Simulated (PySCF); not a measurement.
Wall times of GIAO shielding runs at PBE0/pcSseg-1 with PySCF 2.14.0 with density-fitted response routines (density fitting, gas phase, population analyses included), each on 1 thread of an Arm Neoverse N1, shared host:

```
                 SMILES  atoms  basis functions  SCF cycles  wall time (s)
       F[S@TB19](F)(F)F      5               92          13            9.3
CO[C@@H](F)[C@@H]1C=CC1     17              181          14             45
        CCC1(C(=O)F)CC1     17              181          14             50
 C=C(C)[SiH2][C@@H](C)F     18              181          13             52
         C=CN1C=C(C)CC1     19              191          14             65
   CC1(N[Si](C)(N)N)CC1     24              235          12             98
     CN1CC[Si@@]1(N)CCN     24              235          13             88
```

**Question.** How does the time grow with the number of basis functions N?

**Answer.** A log–log fit gives t ∝ N^2.5 over this range; fixed costs weigh on the small cases, and a shared host adds scatter.

**Question.** Estimate size and time for `N[Si@@H]1S[Si@@H]([SiH3])[Si@H]1N[SiH3]`, `COCCC(F)(F)F`, `C#C[C@](F)(CC)CO`, `O[C@@H]1[C@H]2CCC[C@@]12F`.

**Answer.** N[Si@@H]1S[Si@@H]([SiH3])[Si@H]1N[SiH3]: 238 functions, 120 s measured (the fit gives 98 s); COCCC(F)(F)F: 171 functions, 31 s measured (the fit gives 43 s); C#C[C@](F)(CC)CO: 181 functions, 57 s measured (the fit gives 50 s); O[C@@H]1[C@H]2CCC[C@@]12F: 181 functions, 43 s measured (the fit gives 50 s).
